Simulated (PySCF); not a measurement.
## How methods differ on the ionisation energy of Pa⁸⁹⁺

Pa⁸⁹⁺ 1s2 (1S) → Pa⁹⁰⁺ 1s1 (2S), as a difference of total energies. Calculation: PySCF 2.14, in an even-tempered Gaussian basis (16 s from 330 bohr⁻², ratio 2.2; 7 p from 490 bohr⁻², ratio 2.4; 4 d from 1500 bohr⁻², ratio 2.4; 3 f from 2200 bohr⁻², ratio 2.4; 3 g from 3300 bohr⁻², ratio 2.4); scalar relativity by spin-free X2C-1e. Correlated levels: nothing frozen; virtual orbitals above 40 to 60 times the deepest correlated orbital energy dropped. The calculations carry no spin-orbit coupling.

| method | ionisation energy (eV) |
| --- | --- |
| UHF | 126695.1 |
| LDA | 126577.6 |
| PBE | 126722.0 |
| PBE0 | 126715.5 |
| r2SCAN | 126719.6 |
| BHandHLYP | 126715.3 |
| BLYP | 126734.2 |
| MP2 (all electrons) | 126697.7 |
| SCS-MP2 (all electrons) | 126698.2 |

Problem. How much does correlation contribute at MP2 (all electrons)?

Solution. 126697.7 − (126695.1) = 2.6 eV, measured against UHF.

For this ion Breit and QED terms and the two-electron picture change, all absent here, outweigh the differences among the correlated methods.

For comparison: 126304.8 ± 0.7 eV (theoretical estimate listed by NIST; NIST Atomic Spectra Database, ionization energies).
